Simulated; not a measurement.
Results of a calculation; reference values are marked as such.
Species: Fl. Configuration: [Rn] 5f14 6d10 7s2 7p2 (a chosen configuration; the ground configuration is not known).

Level of theory: Dirac Kohn-Sham, PBE, spin-unpolarised, spherical densities, point nucleus; open shells fill j = l - 1/2 first (a radial shooting solver on a logarithmic mesh with Libxc functionals).

Energy parts (eV):
total: -1359523.79
kinetic: 2048129.70
electron-nucleus: -3867758.11
Hartree: 480079.34
exchange-correlation: -19974.72

Orbitals (lengths in bohr, moments of r in powers of bohr; r(max) is where P^2 peaks):
| orbital | occ. | eigenvalue (eV) | r(max) | <r^2> | <1/r> | <r^4> |
|---|---|---|---|---|---|---|
| 1s1/2 | 2 | -202973.6 | 0.004909 | 0.0001293 | 203.5 | 5.371e-08 |
| 2s1/2 | 2 | -41636.90 | 0.03308 | 0.001835 | 54.77 | 6.359e-06 |
| 2p1/2 | 2 | -40311.62 | 0.02136 | 0.001181 | 54.23 | 3.332e-06 |
| 2p3/2 | 4 | -28204.07 | 0.03385 | 0.002336 | 29.37 | 0.00001082 |
| 3s1/2 | 2 | -11189.81 | 0.09591 | 0.01225 | 18.86 | 0.0002323 |
| 3p1/2 | 2 | -10612.20 | 0.08736 | 0.01074 | 18.62 | 0.0001889 |
| 3p3/2 | 4 | -7672.315 | 0.1115 | 0.01675 | 12.00 | 0.0004407 |
| 3d3/2 | 4 | -6886.028 | 0.08414 | 0.01223 | 11.90 | 0.0002638 |
| 3d5/2 | 6 | -6400.627 | 0.08992 | 0.01373 | 10.98 | 0.0003249 |
| 4s1/2 | 2 | -3223.070 | 0.2129 | 0.05522 | 7.927 | 0.004369 |
| 4p1/2 | 2 | -2952.744 | 0.2078 | 0.05376 | 7.762 | 0.004239 |
| 4p3/2 | 4 | -2110.161 | 0.2518 | 0.07784 | 5.521 | 0.008749 |
| 4d3/2 | 4 | -1726.234 | 0.2378 | 0.07362 | 5.353 | 0.008226 |
| 4d5/2 | 6 | -1594.320 | 0.2489 | 0.08034 | 5.025 | 0.009739 |
| 4f5/2 | 6 | -1091.181 | 0.2029 | 0.06835 | 4.815 | 0.007851 |
| 4f7/2 | 8 | -1052.150 | 0.2075 | 0.07128 | 4.693 | 0.008490 |
| 5s1/2 | 2 | -850.3538 | 0.4236 | 0.2125 | 3.640 | 0.06260 |
| 5p1/2 | 2 | -731.4249 | 0.4282 | 0.2210 | 3.506 | 0.06869 |
| 5p3/2 | 4 | -487.2735 | 0.5102 | 0.3158 | 2.641 | 0.1400 |
| 5d3/2 | 4 | -324.6533 | 0.5257 | 0.3535 | 2.441 | 0.1821 |
| 5d5/2 | 6 | -290.8940 | 0.5481 | 0.3860 | 2.305 | 0.2172 |
| 6s1/2 | 2 | -160.3189 | 0.8332 | 0.8640 | 1.626 | 1.041 |
| 6p1/2 | 2 | -117.1285 | 0.8745 | 0.9854 | 1.503 | 1.383 |
| 5f5/2 | 6 | -98.0559 | 0.5843 | 0.5157 | 1.948 | 0.4359 |
| 5f7/2 | 8 | -90.6983 | 0.5963 | 0.5405 | 1.897 | 0.4806 |
| 6p3/2 | 4 | -64.0925 | 1.067 | 1.528 | 1.131 | 3.387 |
| 6d3/2 | 4 | -16.9113 | 1.259 | 2.585 | 0.8707 | 11.19 |
| 7s1/2 | 2 | -13.4676 | 1.892 | 5.443 | 0.5929 | 46.00 |
| 6d5/2 | 6 | -12.6664 | 1.336 | 3.040 | 0.8020 | 16.01 |
| 7p1/2 | 2 | -4.9123 | 2.247 | 9.239 | 0.4587 | 150.9 |
| 7p3/2 | 0 | -1.3788 | 3.292 | 23.55 | 0.2867 | 1078 |

The highest occupied level is 7p1/2 at -4.912 eV. The density falls to 0.001 e/bohr^3 at r = 4.45 bohr. Summed over all electrons, <r^2> = 83.58 bohr^2, which gives a Langevin (diamagnetic) susceptibility term of -66.2 x 10^-6 cm^3/mol.

Timing: the calculation behind this took 0.24 s of wall time on one thread of AMD EPYC 7R43. The host was shared with other jobs.
